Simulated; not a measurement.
The same path of CH4Zn + H2S (9 atoms, charge 0, multiplicity 1) was run twice with different band settings. Lost on the way: Zn1–H2, H4–S5. Made: H2–H4.

These are results of an electronic-structure code, RKS B3LYP-D4/def2-SVP, not measurements.

Relaxed end points:

```xyz
9
Properties=species:S:1:pos:R:3
Zn 0.586 -0.928 0.577
H 1.145 -1.192 2.007
C 0.105 -0.838 -1.326
H -0.110 1.871 2.193
S -1.067 1.381 1.371
H -0.985 -0.940 -1.465
H 0.401 0.129 -1.769
H 0.590 -1.632 -1.918
H -0.665 2.148 0.331
```

```xyz
9
Properties=species:S:1:pos:R:3
Zn -0.637 0.355 -0.325
H 1.258 -0.310 2.860
C 0.004 -0.937 -1.634
H 0.677 0.102 2.583
S -1.397 1.799 1.163
H -0.707 -1.773 -1.732
H 0.121 -0.469 -2.625
H 0.979 -1.351 -1.329
H -0.299 2.584 1.039
```

Common settings: movable images 5; climbing image yes; spring 5.0 eV/Å²; optimiser quadratic models (default); start path through a guess of the saddle point; force threshold 0.05 eV/Å; end points relaxed.

| run | iteration limit |
| --- | --- |
| 1 | 60 |
| 2 | 10 |

**Question.** What does each run give, and how far can it be trusted?

**Answer.** Run 1: converged after 10 iterations, highest image 0.724 eV above the first end. A vibrational analysis at the climbing image gives one clearly imaginary mode, 1058i cm⁻¹: a first-order saddle point.
Run 2: converged after 9 iterations, highest image 0.725 eV above the first end. Another band between the same ends (5 images) ends at a top of the same energy, where a vibrational analysis finds 1 clearly imaginary mode.
The orbitals stay closed-shell, which can raise the energy where a bond breaks towards radicals; this wasn't checked here.

Wall-clock times: B3LYP-D4/def2-SVP relaxation (2 runs, 9 atoms), 12 to 25 s each; B3LYP-D4/def2-SVP vibrational analysis, 33 s; B3LYP-D4/def2-SVP path search (2 runs, 9 atoms), 42 to 43 s each. They ran on 2 threads of AMD EPYC 9R45 (Zen 5). Launch command: `dft run input.yaml --threads 2 --pin off --max-ram 3072MiB --backend cpu --events-out ev --progress --plain --runs-dir out`. This isn't a like-for-like benchmark. The hosts were shared, so the times are rough. The program was a development build.
